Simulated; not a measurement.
Mn, configuration [Ar] 3d5 4d2 (not the ground configuration). Calculated with a radial shooting solver on a logarithmic mesh with Libxc functionals: scalar-relativistic Kohn-Sham, PBE, spin-polarised, spherical densities, point nucleus; open shells are filled with parallel spins first.

Local quantities along the radius. ELF = 1/(1 + alpha^2) is the electron localisation function; alpha = (tau - tau_W)/tau_unif compares the Pauli kinetic energy density with that of the uniform gas (summed over spins). tau is taken from the large components.

```
   r/bohr * ELF (the largest magnitude, 1, reaches the edge; | marks zero)
  0.00488 |                                                      *
 0.006508 |                                                      *
  0.00875 |                                                      *
  0.01176 |                                                      *
  0.01582 |                                                      *
  0.02127 |                                                      *
  0.02859 |                                                      *
  0.03844 |                                                    *
  0.05127 |                                               *
  0.06893 |                            *
  0.09267 |              *
   0.1246 |                     *
   0.1675 |                                       *
   0.2252 |                                             *
   0.3028 |                                   *
   0.4039 |          *
    0.543 |                  *
     0.73 |                                         *
   0.9815 |                                          *
     1.32 |                                *
    1.774 |             *
    2.385 |  *
    3.181 |*
    4.277 |   *
    5.751 |        *
    7.732 |        *
    10.39 |  *
    13.98 *
    18.79 *
```

On this mesh the ELF has minima near r = 0.093, 0.47, 3.2 bohr, which separate the shells, and maxima near 0.23 (0.83), 0.85 (0.80), 6.7 (0.18).

The run behind this took 0.16 s on one thread (processor not recorded).
